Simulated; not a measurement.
Reaction (ligand exchange at the Sn–N bond): `C[O][Sn][NH2]` + H–F → `C[O][Sn][F]` + NH₃

Computed with an electronic-structure code on PBE0-D4/def2-TZVP structures; ΔE is electronic, products minus reactants. CCSD(T)/CBS is the MP2 limit (def2-TZVPP, def2-QZVPP) plus CCSD(T) − MP2 in def2-TZVPP, frozen cores. This one scheme is used for every species. def2 core potentials past Kr. For Sn outer-core shells are correlated without core-valence functions, which leaves a few kJ/mol of doubt a bond. One conformer a species, not always the lowest.

| species | CCSD(T)/CBS(def2) energy (Eh) |
| --- | --- |
| `C[O][Sn][NH2]` | -384.99617 |
| H–F | -100.39570 |
| `C[O][Sn][F]` | -428.91146 |
| NH₃ | -56.50880 |

(1) Work out ΔE.

(2) What do rigid-rotor, harmonic-oscillator terms from PBE0-D4/def2-TZVP frequencies (298.15 K, 1 bar) make of the CCSD(T)/CBS value? (Estimate.)

Largest T1 diagnostic among the species: 0.017.

Answers

(1) ΔE = (-428.91146) + (-56.50880) − (-384.99617) − (-100.39570) = -0.02839 Eh = -17.8 kcal/mol.

(2) The program gave: ΔZPE = +1.3 kcal/mol, ΔH = -16.7 kcal/mol, ΔS = 9 J/(mol·K), ΔG = -17.4 kcal/mol.

From r2SCAN to r2SCAN0 (25 % exact exchange), in def2-TZVPP and without D4, ΔE moves by +1.2 kcal/mol. At CCSD(T), def2-SVP lies −1.5 kcal/mol from the extrapolated value and def2-TZVPP +1.0 kcal/mol. Leaving LDA and LC-ωPBE aside and taking each functional with its dispersion term where it has one, the values, not all of them listed here, spread over 4.7 kcal/mol, from B97M-V to PBE-QIDH. LDA lies +3.3 kcal/mol from PBE without D4.

Wall-clock times of runs on species here (2 to 9 atoms): PBE0-D4/def2-TZVPP single point (4 runs), 0.15 to 3.9 s each; PBE0-D4/def2-TZVP vibrational analysis (4 runs), 1.2 s to 2.9 min each. They ran on 2 to 4 threads of AMD EPYC 7R13 (where recorded). Some hosts were shared with other jobs. The program was a development build.
